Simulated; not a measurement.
Series Gevinyl3X: binding per atom (eV) at several levels, gas phase, relaxed structures. Binding counts from free atoms in the multiplicity of their measured ground term, without zero-point energy. The structures are stationary points that may keep the symmetry of their start. Correlated methods freeze inner cores and use unrestricted references for open shells.

| species | state | geometry | PBE-D4/def2-SVP | PBE-D4/def2-TZVP | r2SCAN-D4/def2-TZVP | PBE0-D4/def2-SVP | PBE0-D4/def2-TZVP | MP2/def2-SVP |
| --- | --- | --- | --- | --- | --- | --- | --- | --- |
| Ge(vinyl)3(nBu) (C10H18Ge) | singlet | PBE0-D4/def2-SVP | 4.33 | 4.30 | 4.22 | 4.28 | 4.24 | 4.09 |
| Ge(vinyl)3(pyrrolidide) (C10H17GeN) | singlet | PBE-D4/def2-SVP | 4.42 | 4.38 | 4.27 | 4.35 | 4.30 | 4.14 |
| Ge(vinyl)3(tBu) (C10H18Ge) | singlet | PBE-D4/def2-SVP | 4.34 | 4.30 | 4.22 | 4.28 | 4.24 | 4.09 |
| Ge(vinyl)3(NEt2) (C10H19GeN) | singlet | PBE0-D4/def2-SVP | 4.30 | 4.27 | 4.18 | 4.25 | 4.20 | 4.04 |
| Ge(vinyl)3(NHtBu) (C10H19GeN) | singlet | PBE-D4/def2-SVP | 4.32 | 4.28 | 4.19 | 4.26 | 4.21 | 4.05 |

Timing: 61 timed runs behind this (inputs of 29 to 31 atoms) took 1.9 s to 2.6 min of wall time each (median 14 s), on 4 threads of various AMD EPYC, Arm Neoverse and Intel Xeon processors. The hosts were shared, so the times are rough. The program was a development build.
